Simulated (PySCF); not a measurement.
Molecule: `BCBB(C)C`, C$_{3}$H$_{11}$B$_{3}$.

Atom-mapped SMILES (the numbers label the heavy atoms): `[BH2:1][CH2:2][BH:3][B:4]([CH3:5])[CH3:6]`. Hydrogens are named by the atom that carries them.

Geometry PBE0-D3(BJ)/def2-SVP throughout; GIAO in PySCF 2.14.0 with density-fitted response routines, gas phase, one conformer, non-relativistic; equivalent atoms averaged; basis pcSseg-1.

Problem. How do the absolute shieldings σ depend on the functional? (ppm; last column core-seconds on 1 thread of an x86-64 server CPU, shared host)

Solution. 
```
functional                    kind     B4     B3    B1     C2  C5/C6  H(B3)  H(B1)  H(C2)  H(C5)/H(C6)  core-s
        HF            Hartree–Fock   18.9   20.4  38.2  144.3  178.5  23.15  24.70  29.05        30.85     5.2
       LDA                     LDA  -17.0  -10.4   5.7  104.7  164.2  20.88  22.96  26.56        29.69      15
       PBE                     GGA   -7.2   -0.2  15.3  113.6  164.9  21.68  23.67  27.27        30.10      20
      BLYP                     GGA   -9.1   -2.3  13.1  111.2  161.2  22.17  24.04  27.69        30.33      18
      BP86                     GGA   -5.3    1.7  17.1  114.4  164.6  21.85  23.80  27.44        30.19      19
      OPBE                     GGA    6.1   13.1  27.7  125.1  170.3  21.85  23.80  27.35        30.11      19
       KT2                     GGA    4.2   11.1  25.7  119.6  168.8  21.86  23.87  27.37        30.14      20
       KT3                     GGA    8.5   15.1  29.2  124.9  168.9  22.36  24.25  27.72        30.31      21
     B97-D                     GGA    4.4   10.9  25.1  120.7  165.7  22.43  24.25  27.87        30.39      19
     B3LYP           global hybrid   -4.4    0.7  16.9  118.8  165.4  22.31  24.08  27.94        30.40      12
      PBE0           global hybrid   -1.0    4.0  20.5  123.3  169.8  21.94  23.79  27.68        30.24      14
  mPW1PW91           global hybrid   -0.2    4.8  21.2  123.6  169.1  22.10  23.92  27.81        30.31      12
      WP04           global hybrid    0.0    5.0  20.0  123.7  159.9  23.64  25.15  28.74        30.69      22
     B97-2           global hybrid    5.4   10.5  25.9  127.0  170.0  22.35  24.13  27.96        30.38      22
 BHandHLYP           global hybrid    3.2    6.4  23.4  128.8  170.7  22.58  24.25  28.33        30.53      23
 CAM-B3LYP  range-separated hybrid   -5.9   -2.3  14.4  122.4  168.7  22.17  23.87  27.94        30.36      29
   wB97X-D  range-separated hybrid    4.6    8.7  24.4  128.5  171.1  22.38  24.08  28.10        30.43      29
   LC-wPBE  range-separated hybrid   -4.2   -0.8  16.5  131.1  174.0  22.03  23.71  27.93        30.33      42
```

Problem. Which nucleus moves most, in ppm?

Solution. C2 (sp3 CH2 bonded to 2 B): from 104.7 ppm with LDA to 144.3 ppm with HF. The smallest spread is 1.16 ppm, at H(C5)/H(C6). Proton shifts span only some 12 ppm, so a few tenths of a ppm matter as much there as several ppm in carbon.
